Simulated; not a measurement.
Reactions of CH₃ClMgO, SMILES `C[O][Mg][Cl]`.

Isolated molecules relaxed with PBE0-D4/def2-TZVP; ΔE leaves out vibrations. CBS: MP2 limit from def2 TZ/QZ plus the TZ coupled-cluster correction, frozen cores. This one scheme is used for every species, atoms too. No spin–orbit coupling; open shells (•) take unrestricted orbitals. Spin–orbit coupling would lower the free atoms: a little for Cl. def2 core potentials past Kr. For Br, Mg, W outer-core shells are correlated without core-valence functions, so the limit isn't a true one: a few kJ/mol of doubt a bond, and 10 to 20 or more in all where bonds break to atoms. Scalar relativity is left out up to krypton. Each species was taken in one conformer, which may not be the lowest.

Problem. Order these by ΔE at CCSD(T)/CBS, lowest first. (An estimate is asked.)
A. `C[O][Mg][Cl]` + `CC(O)S` → `[OH][Mg][Cl]` + `COC(C)S`
B. `C[O][Mg][Cl]` + HBr → `C[O][Mg][Br]` + HCl
C. `C[O][Mg][Cl]` + H₂O → `C[O][Mg][OH]` + HCl
D. `C[O][Mg][Cl]` → `[MgH][Cl]` + `C=O`
E. `C[O][Mg][Cl]` + HBr → `[Cl][Mg][Br]` + CH₃OH
F. `C[O][Mg][Cl]` → Cl• + `C[O][Mg]`•
G. `C[O][Mg][Cl]` + `[SiH3]N[SiH3]` → `[SiH3][N]([SiH3])[Mg][Cl]` + CH₃OH
H. `C[O][Mg][Cl]` + `[CH3][W](=[NH])(=[NH])[OH]` → `C[O][Mg][OH]` + `[CH3][W](=[NH])(=[NH])[Cl]`

Solution. E (-86.7 kJ/mol), A (-31.4 kJ/mol), B (-9.5 kJ/mol), G (+20.1 kJ/mol), H (+42.7 kJ/mol), C (+84.7 kJ/mol), D (+225.0 kJ/mol), F (+484.1 kJ/mol).

Largest T1 diagnostic: 0.020, for `[CH3][W](=[NH])(=[NH])[OH]`.

Wall-clock times of runs on species here (2 to 13 atoms): PBE0-D4/def2-TZVP relaxation (18 runs), 0.65 to 68 s each; PBE0-D4/def2-TZVP vibrational analysis (18 runs), 0.8 s to 2.9 min each. They ran on 2 to 4 threads of various AMD EPYC, Arm Neoverse and Intel Xeon processors (where recorded). Some hosts were shared, so the times are rough. The program was a development build.
